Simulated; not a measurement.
Gas-phase electronic energies from the program, PBE0-D4/def2-TZVP geometries. CBS: MP2 limit from def2 TZ/QZ plus the TZ coupled-cluster correction, frozen cores. This one scheme is used for every species. DFT in def2-TZVPP. Each species was taken in one conformer, which may not be the lowest.

Consider the cleavage of the Si–Al bond: `[CH3][AlH][SiH2]Cl` + `NCF` → `FCN[SiH2]Cl` + `[CH3][AlH2]`.

```
         level  ΔE (kJ/mol)
        B2PLYP        -51.1
MP2/def2-TZVPP        -57.9
```

**Question.** What does CCSD(T)/CBS give? (Estimate.)

**Answer.** Computed: -49.0 kJ/mol. The listed levels differ from it by -2.1, -8.9 kJ/mol.

Largest T1 diagnostic among the species: 0.011.

From PBE to PBE0 (25 % exact exchange), in def2-TZVPP and without D4, ΔE moves by −6.1 kJ/mol. Leaving LDA and LC-ωPBE aside and taking each functional with its dispersion term where it has one, the values, not all of them listed here, spread over 26.3 kJ/mol, from B97M-V to PBE-D4. LDA lies −9.7 kJ/mol from PBE without D4.

CCSD(T)/CBS has its own doubt, a few kJ/mol and more with outer-core shells, so smaller differences from it don't rank the levels.

Wall-clock times of runs on species here (7 to 10 atoms): LC-wPBE/def2-TZVPP single point (3 runs), 1.1 to 8 s each; CCSD(T)/def2-TZVPP single point (4 runs), 6 s to 9.3 min each. They ran on 2 to 4 threads of various AMD EPYC and Arm Neoverse processors (where recorded). Some hosts were shared, so the times are rough. The program was a development build.
